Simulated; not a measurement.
The gradient vanishes at this geometry of [WHF4]+ (point group C4v).

```xyz
6

W      0.0000     0.0000    -0.0294
H      0.0000     0.0000     1.6712
F      1.7729     0.0000    -0.4105
F      0.0000     1.7729    -0.4105
F     -1.7729     0.0000    -0.4105
F      0.0000    -1.7729    -0.4105
```
Charge +1, spin multiplicity 1.

Minimum or saddle, according to PBE/def2-TZVP with def2 ECPs, restricted?

First-order saddle, 104i cm⁻¹. Modes (cm⁻¹): 104i, 173, 234, 234, 347, 660 (the lowest ones). The lowest imaginary mode moves mainly F4, F3, F6, F5. Stepping along it and relaxing lowers the energy by 33.39 kJ/mol: the bonds are kept, in a shape that is five-coordinate with largest angles of 158° and 129°, trans F/F (that point against this one: sorted bond angles differing by up to 27°), and the point group is then C2v (minimum). Spin–orbit coupling is left out, which matters for heavy atoms.
